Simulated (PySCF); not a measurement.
C₃H₈GeO₃, SMILES [OH][Ge]([CH2]C=C)([OH])[OH] (connectivity only; charge and spin as stated), charge +1, multiplicity 2.

Geometry: PBE0-D3(BJ)/def2-SVP. The values are those of a single conformer.

Two levels are set side by side: PBE/def2-TZVP (PySCF) and B3LYP/def2-TZVP (PySCF). Same geometry, gas phase. Differences are taken from unrounded values.

| quantity | B3LYP |
|---|---|
| α-spin orbital gap (eV) | 6.06 |
| β-spin orbital gap (eV) | 3.52 |

Question: What does PBE give, and how far is it from B3LYP? (The exact figures need the calculation; the answer reports its results.)

Answer: 
```
quantity                  PBE  PBE minus B3LYP
-----------------------  ----  ---------------
α-spin orbital gap (eV)  4.37            -1.69
β-spin orbital gap (eV)  1.56            -1.96
```

Rough cost on one machine, each run with all the roots and properties that it gave: B3LYP against PBE within a factor of 2.
